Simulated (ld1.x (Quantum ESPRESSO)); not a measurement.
**Pseudopotential generation for Rn: PAW, PBE, scalar-relativistic.**

```
Element                 : radon
Generator               : ld1.x (Quantum ESPRESSO) 7.5
Type                    : PAW
Functional              : PBE
Relativity              : scalar-relativistic
Frozen core             : [Xe] 4f14 5d10
Valence charge          : 8
Reference configuration : 6s2 6p6
Partial waves           : 6s (bound): rcut 1.30, rcutus 1.55 bohr; 6s channel at -0.65 Ry: rcut 1.30, rcutus 1.55 bohr; 6p (bound): rcut 2.05, rcutus 2.30 bohr; 6p channel at 1.95 Ry: rcut 2.05, rcutus 2.30 bohr; 6d channel at 0.05 Ry: rcut 1.70, rcutus 2.05 bohr; 6d channel at 1.1 Ry: rcut 1.70, rcutus 2.05 bohr
Local potential         : all-electron potential smoothed inside 1.35 bohr (lloc = -1)
Core correction         : a·sin(br)/r model core inside 1.10 bohr
Augmentation charge     : BESSEL, radius 1.30 bohr
```

(1) Does the generator finish with these settings?

Answers

(1) No. ld1.x (Quantum ESPRESSO) 7.5 stopped with "new_paw_hamiltonian: negative rho": the spherical valence density built from the smooth waves and the augmentation charge turned negative at some radius.

Timing: the run behind this lasted 0.19 s of wall time on one thread (processor not recorded).
